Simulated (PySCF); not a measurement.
Radial density of Cm⁶⁶⁺ (curium, charge +66)

TPSS, [Ar] 3d10 4s2, closed-shell 1S. Computed with PySCF 2.14 in an even-tempered Gaussian basis (17 s from 11 bohr⁻², ratio 2.5; 11 p from 15 bohr⁻², ratio 2.5; 7 d from 26 bohr⁻², ratio 2.5; 4 f from 65 bohr⁻², ratio 2.7; 4 g from 98 bohr⁻², ratio 2.7), with the non-relativistic Hamiltonian (point nucleus).

```tsv
r (bohr)	4πr²ρ (e/bohr)
0.000253	0.4922
0.000426	1.347
0.000716	3.604
0.00120	9.284
0.00203	22.43
0.00341	48.71
0.00573	88.53
0.00965	121.3
0.0162	117.8
0.0273	125.0
0.0459	173.4
0.0772	139.1
0.130	150.0
0.218	43.44
0.367	7.753
0.618	0.1177
```

A non-relativistic calculation at this Z misses sizeable relativistic shifts. Spin-orbit coupling, which splits the p, d and f shells strongly at this Z, is absent.
